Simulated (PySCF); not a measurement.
Screening by computed properties: pick the candidate that meets the target.

Each SMILES stands for a single optimised conformer of the isolated species, non-relativistic unless stated; the electronic structure was computed with PySCF and density fitting.

The conformers computed, where there is a choice (atom-mapped SMILES and torsion angles):
- `[CH2:1]=[C:2]=[CH:3][CH2:4][O:5][CH:6]([F:7])[F:8]`: C2–C3–C4–O5 111°, C3–C4–O5–C6 -70°, C4–O5–C6–F7 162°
- `[CH3:1][O:2][C:3]1=[C:4]([F:5])[C@@H:6]1[F:7]`: C1–O2–C3–C4 -179°
- `[CH3:1]/[C:2]([F:3])=[CH:4]/[C:5](=[O:6])[F:7]`: C2–C4–C5–O6 0°
- `[CH2:1]=[CH:2][CH2:3][NH:4][C:5](=[O:6])[SiH3:7]`: C1–C2–C3–N4 129°, C2–C3–N4–C5 122°, C3–N4–C5–O6 1°
- `[CH3:1][O:2][SiH2:3][C@H:4]1[CH2:5][SiH2:6]1`: C1–O2–Si3–C4 179°, O2–Si3–C4–C5 -173°

The conformers of `[SiH3]OC1=NCCC1` aren't listed.

Question: Wanted: dipole moment above 3.6 D (wB97X-D/def2-SVPD) and smallest rotational constant below 1.1 GHz (GFN2-xTB), at GFN2-xTB geometries. Which candidate meets both?
A. `C=C=CCOC(F)F`
B. `C/C(F)=C/C(=O)F`
C. `C=CCNC(=O)[SiH3]`
D. `COC1=C(F)[C@@H]1F`

Answer: A. Computed values:
```csv
species,dipole moment,smallest rotational constant
COC1=C(F)[C@@H]1F,3.16 D,1.362 GHz
C=CCNC(=O)[SiH3],3.47 D,0.818 GHz
C=C=CCOC(F)F,3.67 D,1.003 GHz
C/C(F)=C/C(=O)F,5.13 D,1.291 GHz
```

Question: Wanted: static isotropic polarisability between 74 au and 85 au (wB97X-D/def2-SVPD) and HOMO energy below -8.8 eV (wB97X-D/def2-SVPD), at GFN2-xTB geometries. Which candidate meets both?
A. `C=CCNC(=O)[SiH3]`
B. `C=C=CCOC(F)F`
C. `C/C(F)=C/C(=O)F`
D. `CO[SiH2][C@H]1C[SiH2]1`
E. `[SiH3]OC1=NCCC1`

Answer: E. Computed values:
```
               species  static isotropic polarisability  HOMO energy
       C/C(F)=C/C(=O)F                          55.0 au    -10.28 eV
          C=C=CCOC(F)F                          68.9 au    -10.08 eV
       [SiH3]OC1=NCCC1                          80.1 au     -9.26 eV
      C=CCNC(=O)[SiH3]                          89.8 au     -8.90 eV
CO[SiH2][C@H]1C[SiH2]1                          92.5 au     -8.65 eV
```

Question: Wanted: lowest singlet excitation below 5 eV (TDDFT wB97X-D/def2-SVPD) and electronic spatial extent ⟨r²⟩ about the centre of nuclear charge above 1000 bohr² (wB97X-D/def2-SVPD), at GFN2-xTB geometries. Which candidate meets both?
A. `C=CCNC(=O)[SiH3]`
B. `C=C=CCOC(F)F`
C. `CO[SiH2][C@H]1C[SiH2]1`
D. `C/C(F)=C/C(=O)F`
E. `COC1=C(F)[C@@H]1F`

Answer: A. Computed values:
```
               species  lowest singlet excitation  electronic spatial extent ⟨r²⟩ about the centre of nuclear charge
      C=CCNC(=O)[SiH3]                    4.90 eV                                                         1407 bohr²
       C/C(F)=C/C(=O)F                    5.32 eV                                                          833 bohr²
          C=C=CCOC(F)F                    6.06 eV                                                         1158 bohr²
CO[SiH2][C@H]1C[SiH2]1                    6.29 eV                                                         1231 bohr²
     COC1=C(F)[C@@H]1F                    6.61 eV                                                          806 bohr²
```

Question: Wanted: HOMO–LUMO gap above 10.37 eV (wB97X-D/def2-SVPD) and lowest triplet excitation (Tamm–Dancoff) above 5.1 eV (TDA wB97X-D/def2-SVPD), at GFN2-xTB geometries. Which candidate meets both?
A. `C=C=CCOC(F)F`
B. `C/C(F)=C/C(=O)F`
C. `[SiH3]OC1=NCCC1`
D. `C=CCNC(=O)[SiH3]`
E. `CO[SiH2][C@H]1C[SiH2]1`

Answer: C. Computed values:
| species | HOMO–LUMO gap | lowest triplet excitation (Tamm–Dancoff) |
| --- | --- | --- |
| C/C(F)=C/C(=O)F | 10.18 eV | 3.87 eV |
| C=CCNC(=O)[SiH3] | 10.31 eV | 4.33 eV |
| CO[SiH2][C@H]1C[SiH2]1 | 10.42 eV | 5.02 eV |
| [SiH3]OC1=NCCC1 | 11.26 eV | 5.14 eV |
| C=C=CCOC(F)F | 11.51 eV | 4.76 eV |

Time and hardware: 6 timed runs behind this (TDDFT wB97X-D/def2-SVPD; inputs of 11 to 16 atoms) needed 27 to 94 s of wall time each (median 45 s), on one thread of Arm Neoverse N1 or Intel Xeon Platinum 8488C (where recorded). Some hosts were shared with other jobs.
